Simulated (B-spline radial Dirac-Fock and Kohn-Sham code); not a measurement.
## X-ray form factors of neptunium in several charge states

Model: Dirac-Fock densities. Program: an atomic code on a B-spline grid.

Configurations: Np⁴⁸⁺ [Kr] 4d9; Np⁴⁹⁺ [Kr] 4d8; Np⁵⁰⁺ [Kr] 4d7; Np⁵¹⁺ [Kr] 4d6; Np⁵²⁺ [Kr] 4d5; Np⁵³⁺ [Kr] 4d4. The first column is f₀ of Np⁴⁸⁺, the others are differences from it.

```
s (Å⁻¹)   Np⁴⁸⁺  Δ Np⁴⁹⁺  Δ Np⁵⁰⁺  Δ Np⁵¹⁺  Δ Np⁵²⁺  Δ Np⁵³⁺
      0  45.000   -1.000   -2.000   -3.000   -4.000   -5.000
   0.05  44.958   -0.998   -1.995   -2.993   -3.991   -4.989
    0.1  44.832   -0.991   -1.981   -2.972   -3.963   -4.955
   0.15  44.623   -0.979   -1.958   -2.938   -3.918   -4.898
    0.2  44.333   -0.963   -1.926   -2.890   -3.855   -4.820
   0.25  43.964   -0.942   -1.885   -2.830   -3.775   -4.722
    0.3  43.520   -0.917   -1.837   -2.757   -3.680   -4.603
   0.35  43.005   -0.889   -1.780   -2.674   -3.569   -4.467
    0.4  42.422   -0.857   -1.717   -2.580   -3.446   -4.314
   0.45  41.778   -0.822   -1.648   -2.478   -3.310   -4.146
    0.5  41.076   -0.785   -1.574   -2.367   -3.164   -3.964
    0.6  39.525   -0.703   -1.412   -2.126   -2.846   -3.570
    0.7  37.816   -0.616   -1.239   -1.869   -2.504   -3.146
    0.8  35.998   -0.527   -1.062   -1.604   -2.153   -2.710
    0.9  34.120   -0.439   -0.886   -1.341   -1.804   -2.275
      1  32.228   -0.354   -0.717   -1.089   -1.469   -1.857
    1.1  30.362   -0.276   -0.560   -0.854   -1.156   -1.466
    1.2  28.557   -0.205   -0.420   -0.642   -0.873   -1.113
    1.4  25.234   -0.093   -0.193   -0.301   -0.415   -0.538
    1.6  22.394   -0.020   -0.045   -0.075   -0.110   -0.151
```

Values without a named source are computed, but for edge energies of neutral atoms, which are taken from tables.
